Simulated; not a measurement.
Coupled-cluster diagnostics for AlEt2(iBu) (C8H19Al).

Geometry of the singlet (PBE-D4/def2-SVP):

Cartesian coordinates in Å:
```
Al -0.070 0.496 -0.191
C -0.668 -0.041 -2.007
C -1.961 0.590 -2.546
H -0.774 -1.153 -1.972
H 0.176 0.114 -2.719
H -2.273 0.167 -3.526
H -2.814 0.448 -1.849
H -1.855 1.686 -2.692
C -1.338 1.464 0.995
C -1.659 2.907 0.555
H -0.947 1.462 2.037
H -2.284 0.875 1.034
H -2.393 3.405 1.226
H -0.755 3.552 0.544
H -2.090 2.944 -0.468
C 1.780 0.082 0.432
C 1.967 -1.351 0.985
C 1.879 -2.406 -0.126
C 0.958 -1.651 2.102
H 2.034 0.818 1.229
H 2.509 0.260 -0.391
H 2.986 -1.432 1.433
H 0.871 -2.412 -0.598
H 2.066 -3.427 0.264
H 2.616 -2.209 -0.931
H -0.088 -1.634 1.712
H 1.013 -0.901 2.918
H 1.116 -2.654 2.549
```

Correlated methods freeze 13 core orbitals.

(1) Estimate the CCSD(T) correlation energy, the shares of MP2 and (T), T1 and the reference's ⟨S²⟩ for: charge 0, singlet, own geometry in def2-TZVP; and the rough time on 2 threads of AMD EPYC 7R13 on a shared host and a share (18 GiB) of an NVIDIA H100 80GB HBM3.

Answers

(1) 
| state | basis | correlation (eV) | MP2 share (%) | (T) share (%) | T1 | ⟨S²⟩ (pure) | wall time |
| --- | --- | --- | --- | --- | --- | --- | --- |
| charge 0, singlet, own geometry | def2-TZVP | -44.109 | 89.4 | 3.8 | 0.010 | 0.00 (0.00) | 30 s |
Customary marks for T1 are 0.02 (closed shells), 0.045 (open shells) and about 0.05 (3d metals). T1 stays under 0.02 throughout.
